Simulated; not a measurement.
Al19P19H44 rod of 8 cages (charge 0, multiplicity 1)

Method: PBE-D3(BJ)/def2-SVP.

| Property | Value |
|---|---|
| HOMO | -4.76 eV |
| dipole moment | 52.77 D |
| LUMO | -3.54 eV |
| HOMO–LUMO gap | 1.22 eV |
| vertical ionisation energy (Delta-SCF) | 6.32 eV |
| vertical electron affinity (Delta-SCF) | 2.14 eV |
| total energy | -11110.4750 Ha |

Bonded distances (Å): Al1–P2 2.399, Al1–P3 2.334, Al1–P4 2.479, Al1–H39 1.594, P2–Al5 2.477, P2–Al7 2.329, P2–H40 1.436, P3–Al6 2.490, P3–Al8 2.333, P3–Al9 2.405, P4–Al10 2.328, P4–Al11 2.402, P4–H41 1.436, Al5–P12 2.344, Al5–P19 2.391, Al5–H42 1.597, Al6–P12 2.416, Al6–H43 1.607, Al6–H44 1.607, Al7–P13 2.329, Al7–P14 2.449, Al7–P20 2.376, Al8–P13 2.400, Al8–P15 2.479, Al8–H45 1.594, Al9–P16 2.507, Al9–H46 1.605, Al9–H47 1.606, Al10–P14 2.392, Al10–P15 2.328, Al10–P21 2.440, Al11–P16 2.333, Al11–P22 2.483, Al11–H48 1.593, P12–Al17 2.344, P12–Al23 2.458, P13–Al17 2.478, P13–H49 1.436, P14–H50 1.431, P14–H51 1.431, P15–Al18 2.401, P15–H52 1.436, P16–Al18 2.332, P16–Al25 2.396, Al17–P27 2.391, Al17–H53 1.596, Al18–P28 2.482, Al18–H54 1.593, P19–Al24 2.360, P19–Al29 2.475, P19–H55 1.434, P20–Al24 2.484, P20–H56 1.433, P20–H57 1.433, P21–Al26 2.399, P21–H58 1.431, P21–H59 1.431, P22–Al26 2.337, P22–Al30 2.394, P22–H60 1.436, Al23–P31 2.432, Al23–H61 1.609, Al23–H62 1.609, Al24–P27 2.360, Al24–H63 1.597, Al25–P32 2.517, Al25–H64 1.602, Al25–H65 1.601, Al26–P28 2.337, Al26–P35 2.424, P27–Al33 2.475, P27–H66 1.434, P28–Al34 2.394, P28–H67 1.436, Al29–P31 2.408, Al29–H68 1.608, Al29–H69 1.611, Al30–P32 2.362, Al30–P36 2.470, Al30–H70 1.591, P31–Al33 2.408, P31–H71 1.437, P32–Al34 2.362, P32–H72 1.436, Al33–H73 1.608, Al33–H74 1.611, Al34–P38 2.470, Al34–H75 1.591, P35–Al37 2.428, P35–H76 1.431, P35–H77 1.431, P36–Al37 2.403, P36–H78 1.432, P36–H79 1.432, Al37–P38 2.402, Al37–H80 1.590, P38–H81 1.432, P38–H82 1.432. Bond angles (°): P2–Al1–P3 108.2, P2–Al1–P4 107.6, P2–Al1–H39 112.9, P3–Al1–P4 101.6, P3–Al1–H39 120.9, P4–Al1–H39 104.2, Al1–P2–Al5 109.0, Al1–P2–Al7 113.2, Al1–P2–H40 109.2, Al5–P2–Al7 107.1, Al5–P2–H40 113.0, Al7–P2–H40 105.4, Al1–P3–Al6 104.0, Al1–P3–Al8 121.1, Al1–P3–Al9 109.6, Al6–P3–Al8 103.4, Al6–P3–Al9 106.0, Al8–P3–Al9 111.3, Al1–P4–Al10 108.7, Al1–P4–Al11 107.9, Al1–P4–H41 114.2, Al10–P4–Al11 112.0, Al10–P4–H41 105.5, Al11–P4–H41 108.6, P2–Al5–P12 100.8, P2–Al5–P19 107.9, P2–Al5–H42 104.3, P12–Al5–P19 109.2, P12–Al5–H42 120.2, P19–Al5–H42 112.9, P3–Al6–P12 106.1, P3–Al6–H43 103.3, P3–Al6–H44 103.6, P12–Al6–H43 109.1, P12–Al6–H44 109.4, H43–Al6–H44 123.7, P2–Al7–P13 113.1, P2–Al7–P14 105.8, P2–Al7–P20 111.3, P13–Al7–P14 106.0, P13–Al7–P20 111.4, P14–Al7–P20 108.8, P3–Al8–P13 108.1, P3–Al8–P15 101.7, P3–Al8–H45 120.9, P13–Al8–P15 107.5, P13–Al8–H45 113.1, P15–Al8–H45 104.0, P3–Al9–P16 106.0, P3–Al9–H46 110.7, P3–Al9–H47 109.7, P16–Al9–H46 102.3, P16–Al9–H47 101.7, H46–Al9–H47 124.2, P4–Al10–P14 109.9, P4–Al10–P15 113.9, P4–Al10–P21 107.1, P14–Al10–P15 109.7, P14–Al10–P21 109.3, P15–Al10–P21 106.8, P4–Al11–P16 107.9, P4–Al11–P22 107.0, P4–Al11–H48 113.5, P16–Al11–P22 102.1, P16–Al11–H48 121.0, P22–Al11–H48 103.7, Al5–P12–Al6 112.6, Al5–P12–Al17 118.1, Al5–P12–Al23 104.1, Al6–P12–Al17 111.8, Al6–P12–Al23 104.4, Al17–P12–Al23 104.1, Al7–P13–Al8 113.2, Al7–P13–Al17 107.0, Al7–P13–H49 105.3, Al8–P13–Al17 109.3, Al8–P13–H49 109.1, Al17–P13–H49 113.0, Al7–P14–Al10 110.2, Al7–P14–H50 114.2, Al7–P14–H51 114.3, Al10–P14–H50 109.1, Al10–P14–H51 109.0, H50–P14–H51 99.4, Al8–P15–Al10 108.8, Al8–P15–Al18 107.6, Al8–P15–H52 114.3, Al10–P15–Al18 112.1, Al10–P15–H52 105.6, Al18–P15–H52 108.6, Al9–P16–Al11 103.1, Al9–P16–Al18 104.9, Al9–P16–Al25 102.2, Al11–P16–Al18 121.2, Al11–P16–Al25 111.8, Al18–P16–Al25 111.3, P12–Al17–P13 100.8, P12–Al17–P27 109.2, P12–Al17–H53 120.2, P13–Al17–P27 107.9, P13–Al17–H53 104.3, P27–Al17–H53 112.9, P15–Al18–P16 107.9, P15–Al18–P28 107.2, P15–Al18–H54 113.4, P16–Al18–P28 102.0, P16–Al18–H54 120.9, P28–Al18–H54 104.0, Al5–P19–Al24 119.8, Al5–P19–Al29 109.1, Al5–P19–H55 107.7, Al24–P19–Al29 106.5, Al24–P19–H55 105.8, Al29–P19–H55 107.3, Al7–P20–Al24 114.3, Al7–P20–H56 106.7, Al7–P20–H57 106.7, Al24–P20–H56 114.7, Al24–P20–H57 114.6, H56–P20–H57 98.4, Al10–P21–Al26 110.8, Al10–P21–H58 113.8, Al10–P21–H59 113.7, Al26–P21–H58 109.1, Al26–P21–H59 109.2, H58–P21–H59 99.6, Al11–P22–Al26 111.0, Al11–P22–Al30 107.5, Al11–P22–H60 114.4, Al26–P22–Al30 111.5, Al26–P22–H60 105.5, Al30–P22–H60 106.8, P12–Al23–P31 101.9, P12–Al23–H61 106.8, P12–Al23–H62 106.8, P31–Al23–H61 109.1, P31–Al23–H62 109.0, H61–Al23–H62 121.4, P19–Al24–P20 101.6, P19–Al24–P27 104.7, P19–Al24–H63 120.6, P20–Al24–P27 101.5, P20–Al24–H63 104.3, P27–Al24–H63 120.7, P16–Al25–P32 99.3, P16–Al25–H64 111.5, P16–Al25–H65 111.7, P32–Al25–H64 101.8, P32–Al25–H65 102.2, H64–Al25–H65 125.6, P21–Al26–P22 108.3, P21–Al26–P28 108.6, P21–Al26–P35 109.2, P22–Al26–P28 112.0, P22–Al26–P35 109.4, P28–Al26–P35 109.3, Al17–P27–Al24 119.9, Al17–P27–Al33 109.1, Al17–P27–H66 107.7, Al24–P27–Al33 106.4, Al24–P27–H66 105.8, Al33–P27–H66 107.3, Al18–P28–Al26 110.9, Al18–P28–Al34 107.7, Al18–P28–H67 114.4, Al26–P28–Al34 111.4, Al26–P28–H67 105.4, Al34–P28–H67 106.9, P19–Al29–P31 96.1, P19–Al29–H68 106.1, P19–Al29–H69 105.3, P31–Al29–H68 113.0, P31–Al29–H69 112.2, H68–Al29–H69 120.5, P22–Al30–P32 104.1, P22–Al30–P36 103.8, P22–Al30–H70 116.0, P32–Al30–P36 106.2, P32–Al30–H70 120.0, P36–Al30–H70 105.3, Al23–P31–Al29 117.1, Al23–P31–Al33 117.3, Al23–P31–H71 102.5, Al29–P31–Al33 113.3, Al29–P31–H71 101.4, Al33–P31–H71 101.5, Al25–P32–Al30 110.5, Al25–P32–Al34 109.2, Al25–P32–H72 109.6, Al30–P32–Al34 118.7, Al30–P32–H72 104.2, Al34–P32–H72 104.1, P27–Al33–P31 96.1, P27–Al33–H73 106.2, P27–Al33–H74 105.3, P31–Al33–H73 113.0, P31–Al33–H74 112.2, H73–Al33–H74 120.6, P28–Al34–P32 104.3, P28–Al34–P38 103.6, P28–Al34–H75 115.9, P32–Al34–P38 106.2, P32–Al34–H75 120.0, P38–Al34–H75 105.3, Al26–P35–Al37 117.0, Al26–P35–H76 111.1, Al26–P35–H77 111.1, Al37–P35–H76 108.5, Al37–P35–H77 108.6, H76–P35–H77 99.0, Al30–P36–Al37 123.7, Al30–P36–H78 111.5, Al30–P36–H79 109.3, Al37–P36–H78 106.4, Al37–P36–H79 104.7, H78–P36–H79 98.0, P35–Al37–P36 99.8, P35–Al37–P38 99.7, P35–Al37–H80 114.9, P36–Al37–P38 100.1, P36–Al37–H80 119.3, P38–Al37–H80 119.4, Al34–P38–Al37 123.7, Al34–P38–H81 111.4, Al34–P38–H82 109.3, Al37–P38–H81 106.5, Al37–P38–H82 104.6, H81–P38–H82 98.0.
Charge 0, spin multiplicity 1.
